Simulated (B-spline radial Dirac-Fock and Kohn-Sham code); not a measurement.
Level of theory: Dirac-Fock (average of configuration) total-energy differences with a finite nucleus, the Breit interaction including its frequency dependence, and self-energy and vacuum-polarisation corrections; a radial atomic solver. Free neutral atoms.

**Question.** Order these X-ray lines by photon energy, lowest first.
A. Zr Lγ3
B. Sr Lβ7
C. Zr Lℓ
D. Rb Lβ7
E. Fr Mζ1
F. Br Lγ5

**Answer.** F (1579.1 eV), C (1789.9 eV), D (1807.9 eV), B (1944.8 eV), E (2155.4 eV), A (2509.5 eV).

Values without a named source are computed, but for edge energies of neutral atoms, which are taken from tables.
